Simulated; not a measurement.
Polarisabilities and homonuclear dispersion coefficients (atomic units). All-electron calculation, non-relativistic Kohn-Sham, LDA (Slater exchange, Perdew-Wang correlation), spin-polarised, spherical densities, point nucleus; open shells are filled with parallel spins first (spin-orbit coupling, left out, can overturn this in heavy ions). Program: a radial shooting solver on a logarithmic mesh with Libxc functionals. Response by self-consistent Sternheimer equations with the Hartree and adiabatic LDA kernel. For heavy and open-shell atoms this level of theory can miss by tens of per cent. "Uncoupled" leaves out the induced potential. Quadrupole and octupole values are given only where no p, d or f shell is open. The Sternheimer factor gamma scales a distant field gradient at the nucleus by 1 - gamma.

| species | configuration | alpha1 (bohr^3) | alpha1, uncoupled | alpha2 (bohr^5) | alpha3 (bohr^7) | C6 | C8 | Sternheimer gamma | recommended alpha1 |
|---|---|---|---|---|---|---|---|---|---|
| F | [He] 2s2 2p5 | 4.207 | 4.892 | - | - | 11.36 | - | - | 3.74 +/- 0.08 |
| No | [Rn] 5f14 7s2 | 207.8 | 398.7 | 6334 | 147600 | 3510 | 482600 | 80.3 | 110 +/- 6 |
| Rn | [Rn] | 35.86 | 61.01 | 338.9 | 6278 | 447.5 | 21890 | -288 | 35 +/- 2 |
| Sc+ | [Ar] 3d1 4s1 | 53.89 | 72.17 | - | - | 353.2 | - | - | - |
| Gd+ | [Xe] 4f7 5d1 6s1 | 78.20 | 114.9 | - | - | 729.7 | - | - | - |
| Ni | [Ar] 3d8 4s2 | 46.26 | 83.77 | - | - | 366.9 | - | - | 49 +/- 3 |
| Md3+ | [Rn] 5f12 | 6.483 | 12.99 | - | - | 45.87 | - | - | - |
| Ho | [Xe] 4f11 6s2 | 181.3 | 344.9 | - | - | 2832 | - | - | 165 +/- 10 |

Recommended values: Schwerdtfeger and Nagle, table of static dipole polarisabilities (2023 update), measured or computed.

Beside tabulated values, note that relativity, absent from the non-relativistic runs, is large for the heavy elements.

Timing: 8 timed runs behind this took 0.56 to 4.3 s of wall time each (median 3.1 s), on one thread (processor not recorded).
